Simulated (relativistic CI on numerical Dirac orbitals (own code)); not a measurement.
**Lr LIII: q coefficients and field-shift factors**

These numbers are calculated, not measured: Dirac-Coulomb-Breit CI, orbitals from a KLI potential per configuration, derivatives by finite differences, unscaled Slater integrals, QED left out (own radial code, finite nucleus).

CI space (outside the closed core [Ar] 3d10 4p6 4d10): 4s²4f⁵, 4s²4f⁴5s, 4s²4f³5s², 4s4f⁴5s², 4f⁵5s². Levels of other configurations are missing.

With x = (α/α₀)² − 1 an excitation energy changes as ω = ω₀ + qx; K = 2q/ω₀ is the relative enhancement. Terms are leading LS components, so labels can repeat. The field-shift factor is F = δν/δ⟨r²⟩ for the transition from the lowest level.

Lowest level 4s²4f⁵ ⁴G°5/2.

```
         Level  ω₀ (cm⁻¹)  q (cm⁻¹)  F (GHz/fm²)
 4s²4f⁵ ⁶H°7/2     175295    202500         40.2
 4s²4f⁵ ⁶H°5/2     189254    200400         40.4
 4s²4f⁵ ⁴F°3/2     197207    200100         40.7
 4s²4f⁵ ⁶F°1/2     215549    205600         42.4
4s²4f⁵ ²L°15/2     220833    188100         40.4
 4s²4f⁵ ⁶H°9/2     229929    209300         43.8
4s²4f⁵ ⁴I°11/2     243449    202300         43.3
4s²4f⁵ ²K°13/2     249512    201300         43.6
 4s²4f⁵ ⁶F°7/2     265270    224900         47.7
 4s²4f⁵ ²G°9/2     290781    222000         48.4
 4s²4f⁵ ²D°5/2     310881    214500         47.8
4s²4f⁵ ²H°11/2     321109    222000         49.7
 4s²4f⁵ ⁴P°3/2     334464    204900         47.2
 4s²4f⁵ ⁶H°9/2     385840    385600         78.8
 4s²4f⁵ ⁶F°5/2     395653    399500         81.3
4s²4f⁵ ⁴M°15/2     401913    393900         81.3
 4s²4f⁵ ⁴F°3/2     407688    401300         82.1
4s²4f⁵ ⁶H°11/2     407873    401700         82.5
 4s²4f⁵ ²G°7/2     411041    375300         78.1
 4s²4f⁵ ²P°1/2     413224    391400         80.7
4s²4f⁵ ⁴L°13/2     414965    401800         82.9
4s²4f⁵ ⁴M°17/2     418847    387000           81
 4s²4f⁵ ⁴D°7/2     428945    256800         59.6
```

At this charge energies of transitions that change n are usually good to better than 1 %, and those within a shell (Δn = 0) to a few per cent.

**Question.** Which transition from the lowest level has the largest |K|?

**Answer.** 4s²4f⁵ ⁶H°7/2 at 175295 cm⁻¹, K = 2.31.
